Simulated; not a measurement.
Mulliken charges of CH6FGaSi (`[CH3][Ga]([F])[SiH3]`) from B3LYP/def2-TZVPP (PBE0-D4/def2-TZVP geometry).

```csv
atom,x (Å),y (Å),z (Å),charge (e)
C1,0.862,1.811,-0.103,-0.405
Ga2,-0.100,0.252,0.585,0.570
F3,-0.644,0.461,2.259,-0.406
Si4,-0.707,-1.887,-0.345,0.067
H5,0.608,2.696,0.481,0.115
H6,0.635,1.990,-1.156,0.102
H7,1.939,1.641,-0.019,0.096
H8,-1.189,-2.827,0.698,-0.038
H9,-1.784,-1.696,-1.356,-0.050
H10,0.462,-2.493,-1.041,-0.050
```

**Question.** By hand: the dipole of these point charges (1 e Å = 4.8032 D).

**Answer.** Σ q r = (0.240, 0.084, -0.536) e Å, of length 0.593 e Å = 2.85 D.

**Question.** How does the dipole of the full density compare? (Estimate.)

**Answer.** Computed: (0.200, 0.025, -0.476) e Å, 2.48 D; the point charges give 1.15 times that, at 6° from its direction.

Point charges leave out the atoms' own dipoles, such as those of lone pairs, and Mulliken's split depends on the basis, so the close match here is no proof of good charges.

B3LYP here is the variant with VWN-RPA as its local correlation; programs differ in this.

Wall times of runs on this molecule (10 atoms): PBE0-D4/def2-TZVPP single point, 3.2 s; PBE0-D4/def2-TZVP relaxation, 19 s; PBE0-D4/def2-TZVP vibrational analysis, 2.2 min. They ran on 4 threads (processor not recorded). The program was a development build.
